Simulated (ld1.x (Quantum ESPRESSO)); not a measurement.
**Building the ultrasoft potential for Am (Z = 95) (PBE, scalar-relativistic).**

- Element: americium
- Generator: ld1.x (Quantum ESPRESSO) 7.5
- Type: ultrasoft
- Functional: PBE
- Relativity: scalar-relativistic
- Frozen core: [Xe] 4f14 5d10
- Valence charge: 17
- Reference configuration: 5f7 6s2 6p6 6d0 7s2 7p0
- Partial waves: 6s (bound): rcut 2.65, rcutus 2.90 bohr; 7s (bound): rcut 2.65, rcutus 2.90 bohr; 6p (bound): rcut 2.30, rcutus 2.70 bohr; 7p (bound, empty): rcut 2.30, rcutus 2.70 bohr; 6d (bound, empty): rcut 3.35, rcutus 4.05 bohr; 6d channel at 1 Ry: rcut 3.35, rcutus 4.05 bohr; 5f (bound): rcut 1.35, rcutus 1.45 bohr; 5f channel at 4.95 Ry: rcut 1.35, rcutus 1.45 bohr
- Local potential: all-electron potential smoothed inside 1.15 bohr (lloc = -1)
- Core correction: Bessel-smoothed model core, default radius (core density twice the valence density)
- Augmentation charge: built from norm-conserving waves at rcut, not smoothed further

All-electron outer shells of the reference configuration (PBE, scalar-relativistic, ld1.x):

```tsv
shell	level (eV)	outermost node (bohr)	outermost maximum (bohr)
5p	-232.76	0.39	0.67
5d	-111.16	0.41	0.75
6s	-50.82	0.73	1.26
6p	-22.86	0.83	1.52
7s	-3.88	1.66	3.43
5f	-2.53	0.41	0.96
6d	-1.18	1.01	2.45
7p	-0.94	2.15	5.12
```

Results:

```
Ghost test                                : ghost state, extra bound levels that the all-electron valence spectrum of the same l lacks: d at -6.3 eV (s, p, f not tested); a true bound ghost makes a file unfit for plane-wave use (spherical-Bessel basis up to 400 Ry, 20 bohr box)
Configuration tests                       : 1 of 7 tests not solved or not reliable; not counted: 5f7 6s2 6p6 6d0.5 7s1.5 7p0 (solver errors, printed error +1.4 eV)
Lowest eigenvalue of the overlap operator : -3.20 (f channel); it is negative, so in a basis up to 400 Ry S is not positive definite and the file is unfit for use
```

Note: ghost state, extra bound levels that the all-electron valence spectrum of the same l lacks: d at -6.3 eV (s, p, f not tested). A true bound ghost makes a file unfit for plane-wave use. Its overlap operator is not positive definite in a basis up to 400 Ry (lowest eigenvalue s -0.49, p -0.75, f -3.20), so the file is unfit for use: the generalised eigenproblem breaks down once the basis is large enough, and its test numbers describe a broken file. The potential misses its own reference levels by up to 1.8 eV, so it is not fit for use.

Generation and tests took about 5.2 s on one core of a shared server CPU.
